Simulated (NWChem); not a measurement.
System: C2H6Al2F4O2; SMILES of its parts C[O][Al]([F])[F].C[O][Al]([F])[F]

Excerpt of the output:

```
             Northwest Computational Chemistry Package (NWChem) 7.3.0
             --------------------------------------------------------

 C2  symmetry detected

                             Geometry "geometry" -> ""
                             -------------------------

 Output coordinates in angstroms (scale by  1.889725989 to convert to a.u.)

  No.       Tag          Charge          X              Y              Z
 ---- ---------------- ---------- -------------- -------------- --------------
    1 Al                  13.0000     0.00000000     0.00000000    -1.38281339
    2 Al                  13.0000     0.00000000     0.00000000     1.38279561
    3 O                    8.0000    -0.16746664     1.18593922    -0.00000039
    4 C                    6.0000    -0.25069023     2.60484318    -0.00007839
    5 H                    1.0000     0.25610901     3.00443988    -0.89001639
    6 H                    1.0000    -1.30387480     2.92146684    -0.00276239
    7 H                    1.0000     0.25069398     3.00416413     0.89308661
    8 F                    9.0000     1.39035635     0.25199261    -2.25472439
    9 F                    9.0000    -1.39035635    -0.25199261    -2.25472439
   10 O                    8.0000     0.16746664    -1.18593922    -0.00000039
   11 C                    6.0000     0.25069023    -2.60484318    -0.00007839
   12 H                    1.0000    -0.25069398    -3.00416413     0.89308661
   13 H                    1.0000    -0.25610901    -3.00443988    -0.89001639
   14 H                    1.0000     1.30387480    -2.92146684    -0.00276239
   15 F                    9.0000     1.39028865     0.25218537     2.25475561
   16 F                    9.0000    -1.39028865    -0.25218537     2.25475561

 Effective nuclear repulsion energy (a.u.)     812.9693478525

      Symmetry information
      --------------------

 Group name             C2
 Group number              4
 Group order               2
 No. of unique centers     9

                                 NWChem DFT Module
                                 -----------------

 Summary of "ao basis" -> "ao basis" (spherical)
 ------------------------------------------------------------------------------
       Tag                 Description            Shells   Functions and Types
 ---------------- ------------------------------  ------  ---------------------
 Al                          6-31g*                  8       18   4s3p1d
 O                           6-31g*                  6       14   3s2p1d
 C                           6-31g*                  6       14   3s2p1d
 H                           6-31g*                  2        2   2s
 F                           6-31g*                  6       14   3s2p1d

      Symmetry analysis of basis
      --------------------------

        a          82
        b          78

            General Information
            -------------------
          SCF calculation type: DFT
          Wavefunction type:  closed shell.
          No. of atoms     :    16
          No. of electrons :    96
           Alpha electrons :    48
            Beta electrons :    48
          Charge           :     0
          Spin multiplicity:     1
          Use of symmetry is: on ; symmetry adaption is: on
          Maximum number of iterations: 150
          AO basis - number of functions:   160
                     number of shells:    76
          Convergence on energy requested:  1.00D-06
          Convergence on density requested:  1.00D-05
          Convergence on gradient requested:  5.00D-04

              XC Information
              --------------
                         B3LYP Method XC Potential
                     Hartree-Fock (Exact) Exchange  0.200
                        Slater Exchange Functional  0.800 local
                    Becke 1988 Exchange Functional  0.720 non-local
              Lee-Yang-Parr Correlation Functional  0.810
                  VWN I RPA Correlation Functional  0.190 local

             Grid Information
             ----------------
          Grid used for XC integration:  medium
          Radial quadrature: Mura-Knowles
          Angular quadrature: Lebedev.
          Tag              B.-S. Rad. Rad. Pts. Rad. Cut. Ang. Pts.
          ---              ---------- --------- --------- ---------
          Al                  1.25       88          11.0       590
          O                   0.60       49          11.0       434
          C                   0.70       49          13.0       434
          H                   0.35       45          13.0       434
          F                   0.50       49          11.0       434
          Grid pruning is: on
          Number of quadrature shells:   507
          Spatial weights used:  Erf1

      Superposition of Atomic Density Guess
      -------------------------------------

 Sum of atomic energies:       -1109.02523749

      Non-variational initial energy
      ------------------------------

 Total energy =   -1111.810554
 1-e energy   =   -3160.487908
 2-e energy   =    1235.708006
 HOMO         =      -0.397101
 LUMO         =      -0.059188

      Symmetry analysis of molecular orbitals - initial
      -------------------------------------------------

  Numbering of irreducible representations:

     1 a           2 b

  Orbital symmetries:

     1 a           2 a           3 a           4 a           5 b
     6 b           7 a           8 b           9 a          10 b
    11 a          12 a          13 a          14 b          15 b
    16 a          17 b          18 b          19 a          20 a
    21 a          22 b          23 b          24 b          25 a
    26 b          27 a          28 a          29 a          30 b
    31 b          32 b          33 a          34 b          35 a
    36 a          37 b          38 a          39 a          40 b
    41 b          42 b          43 a          44 b          45 a
    46 b          47 b          48 a          49 a          50 a
    51 b          52 b          53 a          54 b          55 a
    56 b          57 b          58 a

     ---------------------------------------------
      Total Density - Mulliken Population Analysis
     ---------------------------------------------

    Atom       Charge   Shell Charges
 -----------   ------   -------------------------------------------------------
    1 Al  13    11.19   2.00  2.00  5.97  0.41  0.45  0.02  0.12  0.21
    2 Al  13    11.19   2.00  2.00  5.97  0.41  0.45  0.02  0.12  0.21
    3 O    8     8.85   2.00  0.90  3.07  0.88  1.99  0.01
    4 C    6     6.17   2.00  0.69  1.80  0.63  0.99  0.05
    5 H    1     0.79   0.48  0.32
    6 H    1     0.79   0.48  0.32
    7 H    1     0.79   0.48  0.32
    8 F    9     9.71   2.00  0.95  3.51  1.02  2.22  0.01
    9 F    9     9.71   2.00  0.95  3.51  1.02  2.22  0.01
   10 O    8     8.85   2.00  0.90  3.07  0.88  1.99  0.01
   11 C    6     6.17   2.00  0.69  1.80  0.63  0.99  0.05
   12 H    1     0.79   0.48  0.32
   13 H    1     0.79   0.48  0.32
   14 H    1     0.79   0.48  0.32
   15 F    9     9.71   2.00  0.95  3.51  1.02  2.22  0.01
   16 F    9     9.71   2.00  0.95  3.51  1.02  2.22  0.01

   convergence    iter        energy       DeltaE   RMS-Dens  Diis-err
 ---------------- ----- ----------------- --------- --------- ---------
 d= 0,ls=0.0,diis     1  -1114.7630293160 -1.93D+03  1.47D-02  2.03D+00
 d= 0,ls=0.0,diis     2  -1114.6269131390  1.36D-01  7.32D-03  4.28D+00
 d= 0,ls=0.0,diis     3  -1114.9777480957 -3.51D-01  9.20D-04  2.99D-02
 d= 0,ls=0.0,diis     4  -1114.9785086885 -7.61D-04  4.01D-04  1.86D-02
 d= 0,ls=0.0,diis     5  -1114.9802388120 -1.73D-03  7.77D-05  3.76D-04
  Resetting Diis
 d= 0,ls=0.0,diis     6  -1114.9802704790 -3.17D-05  2.18D-05  3.75D-05
 d= 0,ls=0.0,diis     7  -1114.9802747884 -4.31D-06  4.22D-06  3.45D-07
 d= 0,ls=0.0,diis     8  -1114.9802747931 -4.65D-09  2.05D-06  3.20D-07

         Total DFT energy =    -1114.980274793089
      One electron energy =    -3168.388003999481
           Coulomb energy =     1350.471637252284
    Exchange-Corr. energy =     -110.033255898346
 Nuclear repulsion energy =      812.969347852455

 Numeric. integr. density =       96.000001739092

                  Occupations of the irreducible representations
                  ----------------------------------------------

                     irrep           alpha         beta
                     --------     --------     --------
                     a                25.0         25.0
                     b                23.0         23.0

                       DFT Final Molecular Orbital Analysis
                       ------------------------------------

 Vector   46  Occ=2.000000D+00  E=-3.740119D-01  Symmetry=b
              MO Center=  1.5D-13,  4.5D-13,  6.5D-05, r^2= 5.9D+00
   Bfn.  Coefficient  Atom+Function         Bfn.  Coefficient  Atom+Function
  ----- ------------  ---------------      ----- ------------  ---------------
    41      0.297268   3 O  pz              103     -0.297268  10 O  pz
    45      0.208517   3 O  pz              107     -0.208517  10 O  pz
    74      0.190052   8 F  py               88      0.190052   9 F  py
   136     -0.189876  15 F  py              150     -0.189876  16 F  py
    55     -0.160474   4 C  pz              117      0.160474  11 C  pz

[...]
```

Level: B3LYP/6-31G* (spherical d). The geometry was optimised at PBE0/def2-SVP. Not confirmed as a minimum by frequencies.

Write an input that gives this output.

Several could match; the one computed here: the input that was run:
```
start job
memory heap 200 mb stack 900 mb global 1100 mb
geometry units angstroms noautoz
  Al     0.000000     0.000000    -1.383844
  Al     0.000000     0.000000     1.381765
  O     -0.163141     1.186542    -0.001031
  C     -0.241190     2.605740    -0.001109
  H      0.267063     3.003486    -0.891047
  H     -1.293213     2.926202    -0.003793
  H      0.261647     3.003230     0.892056
  F      1.391266     0.246921    -2.255755
  F     -1.391266    -0.246921    -2.255755
  O      0.163141    -1.186542    -0.001031
  C      0.241190    -2.605740    -0.001109
  H     -0.261647    -3.003230     0.892056
  H     -0.267063    -3.003486    -0.891047
  H      1.293213    -2.926202    -0.003793
  F      1.391199     0.247114     2.253725
  F     -1.391199    -0.247114     2.253725
end
basis spherical
  Al library 6-31g*
  O library 6-31g*
  C library 6-31g*
  H library 6-31g*
  F library 6-31g*
end
dft
  xc b3lyp
  iterations 150
  mulliken
end
task dft energy
```
